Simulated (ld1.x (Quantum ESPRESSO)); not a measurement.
## PBE TM dataset for Np (Z = 93), fully relativistic all-electron reference.

```json
{
  "Element": "Np",
  "Generator": "ld1.x (Quantum ESPRESSO) 7.5",
  "Type": "norm-conserving Troullier–Martins (Kleinman–Bylander form)",
  "Functional": "PBE",
  "Relativity": "fully relativistic",
  "Frozen core": "[Xe] 4f14 5d10",
  "Valence charge": "15",
  "Reference configuration": "5f4 6s2 6p6 6d1 7s2 7p0",
  "Partial waves": "6s (bound): rc 1.55 bohr; 6p (bound): rc 2.65 bohr; 5f (bound): rc 1.55 bohr; 6d (bound): rc 2.55 bohr",
  "Local potential": "the d channel",
  "Core correction": "none"
}
```

Open shells are filled in proportion to 2j + 1 (rel_dist='average').

Occupied shells without a wave of their own: 7s. They enter only through the test configuration that unscreens the potential.

Problem. Tests: 5f4 6s2 6p6 6d1 7s1 7p0; 5f4 6s2 6p6 6d1 7s0 7p0; 5f4 6s2 6p6 6d0 7s0 7p0; 5f4 6s2 6p6 6d1 7s0 7p2; 5f4 6s2 6p6 6d2 7s0 7p0; 5f4 6s2 6p5 6d1 7s2 7p0; 5f5 6s2 6p6 6d0 7s1 7p0. Which has the largest error in its energy relative to the reference configuration, and how large is it?

Solution. 5f4 6s2 6p6 6d0 7s0 7p0, with -2152 meV (all-electron minus pseudo) on +37.40 eV.

An occupied level of the Bessel-basis test differs from the generator's by 0.02 Ry, so cutoffs and ghosts were not judged. The potential misses its own reference levels by up to 0.5 eV.

Timing: the run behind this needed 2.7 s on one thread (processor not recorded).
